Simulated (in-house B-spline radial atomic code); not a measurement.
The numbers below are computed, except where a source is named.
C6 from the polarisability at imaginary frequency: Ac³⁺

LC-wPBE linear response of the closed shell [Xe] 4f14 5d10 6s2 6p6, from a B-spline radial code for spherical atoms; scalar-relativistic (spin-free one-electron X2C), finite nucleus, no spin-orbit coupling; shells from n = 4 respond.

The dispersion coefficient of two like species is C6 = (3/π) ∫ α(iu)² du from 0 to ∞.

```
u (hartree)  α(iu) (bohr³)
          0          9.875
       0.24          9.301
       0.56          7.458
       0.96           5.23
        1.6          3.128
        2.4          1.924
        3.6          1.134
        5.6         0.6058
          8         0.3523
         12         0.1867
         20        0.08365
         40        0.02758
```

Fit one oscillator, α(iu) = α(0)/(1 + u²/ω²), through u = 1.6 and estimate C6.

From α(0)/α(iu) − 1 = 9.875/3.128 − 1 = 2.1570, ω = u/√2.1570 = 1.0894 hartree (29.6 eV). London's formula gives C6 = (3/4) α(0)² ω = 0.75 × 9.875² × 1.0894 = 79.68 hartree·bohr⁶, and the oscillator holds f = α(0) ω² = 11.72 electrons, of a sum of oscillator strengths of 65.8.

How does that compare with the full integral?

The program's quadrature over all excitations gives C6 = 78.26, so the single oscillator is off by +1.8 %. At the last point the fit gives α = 0.00732 against 0.0276: higher excitations, and deeper shells where there are any, keep the true curve higher at large u.

Timing: the calculation behind this took 7.3 s (wall time) on one thread of Intel Xeon Platinum 8488C (Sapphire Rapids). The host was shared with other jobs.
